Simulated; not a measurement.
Reactions of CH2BNO (`BN=C=O`).

Program: an electronic-structure code. Geometries: PBE0-D4/def2-TZVP. ΔE: electronic, gas phase. CCSD(T)/CBS adds triple-zeta CCSD(T) − MP2 to the extrapolated MP2 energy (def2 sets, frozen cores). This one scheme is used for every species. Functionals use def2-TZVPP. For As, Br outer-core shells are correlated without core-valence functions, which leaves a few kJ/mol of doubt a bond. Scalar relativity is left out up to krypton. One conformer a species, not always the lowest.

```tsv
reaction	CCSD(T)/CBS(def2) (kcal/mol)
`BN=C=O` + `N[SiH2]S[SiH](N)Cl` → `O=C=NBCl` + `N[SiH2]S[SiH2]N`	4.0
`BN=C=O` + `N=C(O)[SiH3]` → `B/N=C(/O)[SiH3]` + `N=C=O`	?
`BN=C=O` + `CN[SiH2]Cl` → `BN(C)[SiH2]Cl` + `N=C=O`	-7.1
`BN=C=O` + `C[SiH2][N](C)[AlH2]` → `BN(C)[SiH2]C` + `O=C=[N][AlH2]`	-20.3
`BN=C=O` + `N[SiH3]` → `BN[SiH3]` + `N=C=O`	?
`BN=C=O` + `[SiH3]SCS` → `BSCS` + `O=C=N[SiH3]`	-5.8
`BN=C=O` + HBr → `BBr` + `N=C=O`	5.0
`BN=C=O` + `OC[AsH2]` → `B[AsH]CO` + `N=C=O`	19.6
`BN=C=O` + `BNCC` → `BN(B)CC` + `N=C=O`	?
```

Task: Fill in the missing values. (Best estimate.)

Result: Computed: `BN=C=O` + `N=C(O)[SiH3]` → `B/N=C(/O)[SiH3]` + `N=C=O`: +0.6 kcal/mol; `BN=C=O` + `N[SiH3]` → `BN[SiH3]` + `N=C=O`: -7.4 kcal/mol; `BN=C=O` + `BNCC` → `BN(B)CC` + `N=C=O`: +2.3 kcal/mol.

Largest T1 diagnostic: 0.018, for `N=C=O`.

Wall times of runs on species here (2 to 15 atoms): PBE0-D4/def2-TZVPP single point (23 runs), 0.5 to 5.5 s each on 2 to 4 threads, plus one NVIDIA H100 GPU for 2 of the runs; PBE0-D4/def2-TZVP vibrational analysis (20 runs), 3.5 s to 3.5 min each on 2 to 4 threads. They ran on various AMD EPYC, Arm Neoverse and Intel Xeon processors (where recorded). Some hosts and some GPUs were shared with other jobs. The program was a development build.
